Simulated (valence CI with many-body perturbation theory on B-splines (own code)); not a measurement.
The numbers below are computed, except where a source is named.
Cf XXXV: magnetic and hyperfine properties of the levels

Level of theory: configuration interaction combined with many-body perturbation theory (CI+MBPT): four valence electrons over a frozen Dirac-Fock core [Kr] 4d10 4f14, radial functions for each j: 11 s, 11 p, 9 d, 7 f, 5 g, 2 h, 1 i, with the one-electron correlation potential Σ1, the two-electron term Σ2, the three-electron term Σ3, Breit, model QED; selected CI, second order for the rest (own B-spline code, finite nucleus).

The last digits are not significant, and no measured levels were compared; by estimate large intervals hold to a few tenths of a per cent, small ones and those within an open d or f shell to about a per cent. The list stops below the first excitations out of the core.

A/g_I is the dipole constant over the nuclear g factor μ/I (μ in nuclear magnetons, uniformly magnetised nucleus), B/Q the quadrupole constant per barn. Both hold the static response of the core; the bare values leave it out. Large factors of s and p1/2 electrons are usually good to 5 to 10 %; those of open d and f shells near neutrality can be off by tens of per cent, and small factors of p3/2, d and f electrons come from cancelling terms and can be off by a factor of two or in sign, in half-filled shells by more. B is blank for J = 1/2, where it vanishes, and for nearly pure S terms. Energies count from the lowest level. Levels with J = 0 are left out.

Levels are named by their leading jj configuration (3d3/2^4 stands for four electrons in 3d with j = 3/2), which in mixed levels can hold well under half, so a name can repeat and another be missing.

```tsv
Level	E (cm⁻¹)	g	A/g_I (MHz)	A/g_I bare	B/Q (MHz/b)	B/Q bare
(5s^2 5p1/2 5p3/2) J=1	843570	1.498	-130000	-128000	48400	46000
(5s^2 5p1/2 5p3/2) J=2	866920	1.173	213000	204000	87800	83500
(5s 5p1/2^2 5p3/2) J=2	1483100	1.539	541000	519000	90000	85600
(5s 5p1/2^2 5p3/2) J=1	1560600	1.106	-450000	-435000	59600	56800
(5s^2 5p3/2^2) J=2	1729200	1.322	42300	39000	8690	8310
```

The run behind this took 87 s of wall time on one thread of Arm Neoverse V2. The host was shared with other jobs, which can slow a run.
